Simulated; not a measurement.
Reactions of `O[SiH](Cl)Cl`.

Calculated with an electronic-structure code (gas phase, PBE0-D4/def2-TZVP geometries, no zero-point term in ΔE). CCSD(T)/CBS is the MP2 limit (def2-TZVPP, def2-QZVPP) plus CCSD(T) − MP2 in def2-TZVPP, frozen cores. Small cases extrapolate CCSD(T) itself. Open shells (•) are unrestricted, without spin–orbit coupling. Spin–orbit coupling would lower the free atoms: a little for F. For Ge outer-core shells are correlated without core-valence functions, so the limit isn't a true one: a few kJ/mol of doubt a bond, and 10 to 20 or more in all where bonds break to atoms. Scalar relativity is left out up to krypton. Each species was taken in one conformer, which may not be the lowest.

(1) Order these by ΔE at CCSD(T)/CBS, lowest first. (Estimate.)
A. `O[SiH](Cl)Cl` + `C[SiH](O)Cl` → `O[Si@H](Cl)C[Si@H](O)Cl` + HCl
B. `O[SiH](Cl)Cl` + silanol → `[SiH3]O[SiH](Cl)Cl` + H₂O
C. `O[SiH](Cl)Cl` → `Cl[Si]Cl` + H₂O
D. `O[SiH](Cl)Cl` + F• → `[O][SiH](Cl)Cl`• + H–F
E. `O[SiH](Cl)Cl` → H• + `[O][SiH](Cl)Cl`•
F. `O[SiH](Cl)Cl` → HCl + `O[Si]Cl`
G. `O[SiH](Cl)Cl` + `O[Si](O)(F)F` → `O[SiH](Cl)O[Si](O)(F)F` + HCl
H. `O[SiH](Cl)Cl` + `[NH2][GeH2][Cl]` → `[Cl][GeH2][NH][SiH](Cl)Cl` + H₂O

Largest T1 diagnostic: 0.014, for `[O][SiH](Cl)Cl`•.

Extrapolated directly: `O[SiH](Cl)Cl` → `Cl[Si]Cl` + H₂O; `O[SiH](Cl)Cl` → HCl + `O[Si]Cl`.

Answers

(1) D (-44.9 kJ/mol), G (-32.1 kJ/mol), B (-22.6 kJ/mol), H (+32.8 kJ/mol), A (+80.8 kJ/mol), F (+243.2 kJ/mol), C (+258.9 kJ/mol), E (+551.1 kJ/mol).

Wall times of runs on species here (2 to 13 atoms): PBE0-D4/def2-TZVPP single point (15 runs), 0.15 to 19 s each on 2 to 4 threads, plus one NVIDIA H100 GPU for 2 of the runs; PBE0-D4/def2-TZVP vibrational analysis (12 runs), 0.8 s to 2.5 min each on 2 to 4 threads, plus one NVIDIA H100 GPU for one of the runs. The processor was AMD EPYC 7R13 (where recorded). Some hosts and some GPUs were shared with other jobs. The program was a development build.
